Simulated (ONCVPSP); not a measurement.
**PBE ONCV dataset for Cu (Z = 29), scalar-relativistic all-electron reference.**

ONCVPSP 4.0.1 was run on this input:

```
# ATOM AND REFERENCE CONFIGURATION
# atsym  z   nc   nv     iexc    psfile
  Cu 29.00    3    4        4      upf
#
#   n    l    f
    1    0    2.00
    2    0    2.00
    2    1    6.00
    3    0    2.00
    3    1    6.00
    3    2   10.00
    4    0    1.00
#
# PSEUDOPOTENTIAL AND OPTIMIZATION
# lmax
    2
#
#   l,   rc,      ep,       ncon, nbas, qcut
    0    1.15    0.00    3    7   11.00
    1    0.80    0.00    3    6   11.50
    2    1.25    0.00    5    9   13.30
#
# LOCAL POTENTIAL
# lloc, lpopt,  rc(5),   dvloc0
    4    1    0.80    2.00
#
# VANDERBILT-KLEINMAN-BYLANDER PROJECTORs
# l, nproj, debl
    0    2    2.50
    1    2    2.70
    2    3    3.10
#
# MODEL CORE CHARGE
# icmod, fcfact, rcfact
    3    1.75    1.50
#
# LOG DERIVATIVE ANALYSIS
# epsh1, epsh2, depsh
   -6.00    5.00    0.04
#
# OUTPUT GRID
# rlmax, drl
    6.00    0.01
#
# TEST CONFIGURATIONS
# ncnf
    4
# nvcnf
#   n    l    f
    4
    3    0    2.00
    3    1    6.00
    3    2   10.00
    4    0    0.00
#
    4
    3    0    2.00
    3    1    6.00
    3    2    9.00
    4    0    0.00
#
    4
    3    0    2.00
    3    1    6.00
    3    2    8.00
    4    0    0.00
#
    4
    3    0    1.00
    3    1    6.00
    3    2   10.00
    4    0    1.00
#
```

Command:

```bash
oncvpsp.x < Cu.dat > Cu.out
```

The program printed (shortened: citation, most of the input echo, consistency checks and plot data are left out):

```
ONCVPSP  (Optimized Norm-Conservinng Vanderbilt PSeudopotential)
scalar-relativistic version 4.0.1

#   n    l    f        energy (Ha)
    1    0    2.00    -3.2527452E+02
    2    0    2.00    -3.9045224E+01
    2    1    6.00    -3.3698282E+01
    3    0    2.00    -4.2152924E+00
    3    1    6.00    -2.6512387E+00
    3    2   10.00    -1.8516466E-01
    4    0    1.00    -1.6941097E-01

Reference configufation results
  iterations    31
  all-electron total energy (Ha)   -1.65484922D+03

Begin loop to  construct optimized pseudo wave functions
and semi-local pseudopoentials for all angular momenta

Calculating optimized projector #   1

 for l=   0

    Fraction of norm inside rc  0.932761
    Optimizing pswf for qcut=  10.99 a_B^-1,  ecut=  60.41 Ha
    Residual kinetic energy error=  1.26D-06 Ha

    Energy error per electron        Cutoff
         Ha          eV             Ha
         0.01000     0.27211       29.10
         0.00100     0.02721       40.19
         0.00010     0.00272       48.08
         0.00001     0.00027       54.18

Calculating optimized projector #   2

 for l=   0

    Fraction of norm inside rc  0.027477
    Optimizing pswf for qcut=  10.99 a_B^-1,  ecut=  60.41 Ha
    Residual kinetic energy error=  3.66D-07 Ha

    Energy error per electron        Cutoff
         Ha          eV             Ha
         0.01000     0.27211        9.32
         0.00100     0.02721       31.83
         0.00010     0.00272       43.08
         0.00001     0.00027       50.95

   Wellstate for l =  1  n =  4
     eigenvalue =   0.0488
     asymptotic potential =   0.5488
     half-point radius =  7.0452

Calculating optimized projector #   1

 for l=   1

    Fraction of norm inside rc  0.627218
    Optimizing pswf for qcut=  11.52 a_B^-1,  ecut=  66.32 Ha
    Residual kinetic energy error=  1.19D-04 Ha

    Energy error per electron        Cutoff
         Ha          eV             Ha
         0.01000     0.27211       34.10
         0.00100     0.02721       42.21
         0.00010     0.00272       72.50
         0.00001     0.00027      240.29

Calculating optimized projector #   2

 for l=   1

    Fraction of norm inside rc  0.015600
    Optimizing pswf for qcut=  11.52 a_B^-1,  ecut=  66.32 Ha
    Residual kinetic energy error=  5.95D-06 Ha

    Energy error per electron        Cutoff
         Ha          eV             Ha
         0.01000     0.27211       21.02
         0.00100     0.02721       31.80
         0.00010     0.00272       40.46
         0.00001     0.00027       49.88

   Wellstate for l =  2  n =  5
     eigenvalue =   2.9148
     asymptotic potential =   3.4148
     half-point radius =  2.9250

   Wellstate for l =  2  n =  6
     eigenvalue =   6.0148
     asymptotic potential =   6.5148
     half-point radius =  2.7254

Calculating optimized projector #   1

 for l=   2

    Fraction of norm inside rc  0.727736
    Optimizing pswf for qcut=  13.29 a_B^-1,  ecut=  88.30 Ha
    Residual kinetic energy error=  2.44D-05 Ha

    Energy error per electron        Cutoff
         Ha          eV             Ha
         0.01000     0.27211       60.86
         0.00100     0.02721       71.86
         0.00010     0.00272       80.72
         0.00001     0.00027      241.17

Calculating optimized projector #   2

 for l=   2

    Fraction of norm inside rc  0.080631
    Optimizing pswf for qcut=  13.29 a_B^-1,  ecut=  88.30 Ha
    Residual kinetic energy error=  2.49D-05 Ha

    Energy error per electron        Cutoff
         Ha          eV             Ha
         0.01000     0.27211       59.29
         0.00100     0.02721       72.50
         0.00010     0.00272       82.40
         0.00001     0.00027      111.41

Calculating optimized projector #   3

 for l=   2

    Fraction of norm inside rc  0.095028
    Optimizing pswf for qcut=  13.29 a_B^-1,  ecut=  88.30 Ha
    Residual kinetic energy error=  1.21D-04 Ha

    Energy error per electron        Cutoff
         Ha          eV             Ha
         0.01000     0.27211       65.45
         0.00100     0.02721       78.73
         0.00010     0.00272       89.37
         0.00001     0.00027      146.51

Construct Vanderbilt / Kleinmman-Bylander projectors

B matrix Hermiticity error, ll=   0
   1   2    4.2285E-04

  Orthonormal projector coefficients  1.2587E+01  2.1747E+00

B matrix Hermiticity error, ll=   1
   1   2    2.2817E-04

  Orthonormal projector coefficients  3.1705E+00 -4.0667E-01

B matrix Hermiticity error, ll=   2
   1   2   -3.3282E-04
   1   3    4.6636E-04
   2   3    1.8246E-04

  Orthonormal projector coefficients -1.7727E+01 -8.5216E+00 -2.0651E+00

Model core correction analysis
  based on d2Exc/dn_idn_j

d2excae - all-electron derivatives

   -4.338144D-02   -4.014180D-02   -2.757816D-02   -1.541291D-03
   -4.014198D-02   -3.848482D-02   -2.725529D-02   -1.864240D-03
   -2.757852D-02   -2.725551D-02   -2.460790D-02   -7.274296D-03
   -1.541147D-03   -1.863896D-03   -7.272240D-03   -3.482237D-02

d2excps - pseudofunction derivatives with no core correction

   -5.039210D-02   -4.126809D-02   -2.915841D-02   -2.024020D-03
   -4.126948D-02   -3.926230D-02   -2.969041D-02   -1.953654D-03
   -2.915903D-02   -2.969059D-02   -2.590246D-02   -7.271056D-03
   -2.023881D-03   -1.953313D-03   -7.269001D-03   -3.485042D-02

rms 2nd derivative error    2.111085E-03

rmatch, rhocmatch    0.3563   71.0408

Teter function model core charge with specified parameters

d2excps - pseudofunction derivatives with core correction

   -4.099373D-02   -3.822076D-02   -2.825959D-02   -1.543682D-03
   -3.822079D-02   -3.731904D-02   -2.880288D-02   -1.803568D-03
   -2.825974D-02   -2.880302D-02   -2.536392D-02   -7.228998D-03
   -1.543529D-03   -1.803218D-03   -7.226941D-03   -3.482596D-02

rms 2nd derivative error    1.138608E-03

Pseudoatom total energy -195.107740

Diagnostic tests using Vanderbilt-Kleinman-Bylander pseudopotentials
  1 or more projectors used as specified by nproj input data

   l    rcore       rmatch      e in        delta e   norm test  slope test

   0   1.1508592   1.1858018  -4.2152924   0.0000160   1.0002358   1.0002252
   0   1.1508592   1.1858018  -0.1694110   0.0000070   1.0000664   1.0000492

   1   0.8037914   0.8281963  -2.6512387  -0.0000057   1.0002299   1.0003349
   1   0.8037914   0.8281963   0.0487613   0.0000686   1.0004838   1.0004838

   2   1.2513936   1.2893886  -0.1851647  -0.0000104   1.0001433   1.0001400
   2   1.2513936   1.2893886   2.9148353   0.0000642   1.0003152   1.0003152
   2   1.2513936   1.2893886   6.0148353   0.0001235   1.0004167   1.0004167

 Testing for bound ghosts
   n   l    E NL Schr. Eq   E Basis Diag.   E Cutoff

   1   0       -4.215276       -4.215280    143.34
   2   0       -0.169404        0.076646    143.34

   2   1       -2.651244       -2.646670    238.51

   3   2       -0.185175       -0.177265    353.92

 Testing for highly-localized positive-energy ghosts
       l    <radius>/rc     E Basis Diag.   E Cutoff

Test configuration 0

   n   l     f        eae           eps        diff
   1   0  2.0000 -325.27451999
   2   0  2.0000  -39.04522397
   2   1  6.0000  -33.69828223
   3   0  2.0000   -4.21529237   -4.21527633    1.60D-05
   3   1  6.0000   -2.65123870   -2.65124441   -5.71D-06
   3   2 10.0000   -0.18516466   -0.18517505   -1.04D-05
   4   0  1.0000   -0.16941097   -0.16940400    6.97D-06

    Total energies and differences
      AE_ref= -1.65484922D+03  AE_tst= -1.65484922D+03  dif=  0.00D+00
      PS_ref= -1.95107740D+02  PS_tst= -1.95107740D+02  dif=  6.57D-12
      PSP excitation error= -6.57D-12

Test configuration 1

   n   l     f        eae           eps        diff
   1   0  2.0000 -325.59186900
   2   0  2.0000  -39.35290449
   2   1  6.0000  -34.00678728
   3   0  2.0000   -4.53200588   -4.53161893    3.87D-04
   3   1  6.0000   -2.96913099   -2.96869832    4.33D-04
   3   2 10.0000   -0.50194273   -0.50199244   -4.97D-05

    Total energies and differences
      AE_ref= -1.65484922D+03  AE_tst= -1.65454971D+03  dif=  3.00D-01
      PS_ref= -1.95107740D+02  PS_tst= -1.94808336D+02  dif=  2.99D-01
      PSP excitation error=  1.09D-04

Test configuration 2

   n   l     f        eae           eps        diff
   1   0  2.0000 -326.21755518
   2   0  2.0000  -39.99094519
   2   1  6.0000  -34.64342349
   3   0  2.0000   -5.15541721   -5.15547886   -6.16D-05
   3   1  6.0000   -3.58743895   -3.58751522   -7.63D-05
   3   2  9.0000   -1.08881248   -1.08875862    5.39D-05

    Total energies and differences
      AE_ref= -1.65484922D+03  AE_tst= -1.65376575D+03  dif=  1.08D+00
      PS_ref= -1.95107740D+02  PS_tst= -1.94024264D+02  dif=  1.08D+00
      PSP excitation error= -6.84D-06

Test configuration 3

psatom: WARNING lschvkbb convergence error n,l,iter=   3   2   3
ea(ii),et,emin,emax -1.851750E-01 -2.036926E-01 -2.036926E-01 -2.036926E-01
run_config: WARNING for fully non-local PS atom, stg. 1
 WARNING no output for configuration 4

Test configuration 4

   n   l     f        eae           eps        diff
   1   0  2.0000 -326.01798412
   2   0  2.0000  -39.67182479
   2   1  6.0000  -34.33460097
   3   0  1.0000   -4.80149043   -4.81311571   -1.16D-02
   3   1  6.0000   -3.23221452   -3.23630699   -4.09D-03
   3   2 10.0000   -0.72857784   -0.72946427   -8.86D-04
   4   0  1.0000   -0.50270276   -0.50257131    1.31D-04

    Total energies and differences
      AE_ref= -1.65484922D+03  AE_tst= -1.65035718D+03  dif=  4.49D+00
      PS_ref= -1.95107740D+02  PS_tst= -1.90609247D+02  dif=  4.50D+00
      PSP excitation error= -6.45D-03
```

The run took about 3.2 s on one core of a shared server CPU.
